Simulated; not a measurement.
The mendelevium ion Md36+, configuration [Kr] 4d10 4f14 5s2 5p3. Calculated with a radial shooting solver on a logarithmic mesh with Libxc functionals: scalar-relativistic Kohn-Sham, LB94 model potential, spin-polarised, spherical densities, finite nucleus; open shells are filled with parallel spins first (spin-orbit coupling, left out, can overturn this in heavy ions); Fermi nuclear charge, rms radius 5.89 fm (estimated from 0.836 A^(1/3) + 0.57 fm).

Unscreened Slater integrals over Kohn-Sham orbitals (hartree). They are taken over the spin-up orbitals.

F0(5p,5p): 1.5822
F2(5p,5p): 0.84801
F0(5p,5s): 1.6487
G1(5p,5s): 1.0795
F0(5p,4f): 1.9290
F2(5p,4f): 0.64494
G2(5p,4f): 0.19144
G4(5p,4f): 0.18244
F0(5p,4d): 1.9129
F2(5p,4d): 0.66816
G1(5p,4d): 0.18880
G3(5p,4d): 0.19397
F0(5s,5s): 1.7302
F0(5s,4f): 2.0695
G3(5s,4f): 0.24093
F0(5s,4d): 2.0507
G2(5s,4d): 0.25751
F0(4f,4f): 3.1255
F2(4f,4f): 1.6422
F4(4f,4f): 1.0681
F6(4f,4f): 0.78021
F0(4f,4d): 3.0085
F2(4f,4d): 1.4985
F4(4f,4d): 0.97219
G1(4f,4d): 1.5875
G3(4f,4d): 1.0761
G5(4f,4d): 0.78475
F0(4d,4d): 2.9490
F2(4d,4d): 1.5043
F4(4d,4d): 1.0193

Derived for the open shells (J is the average intra-shell exchange parameter used in DFT+U). 5p: J = F2/5 = 0.1696 hartree.

The run behind this needed 0.25 s on one thread (processor not recorded).
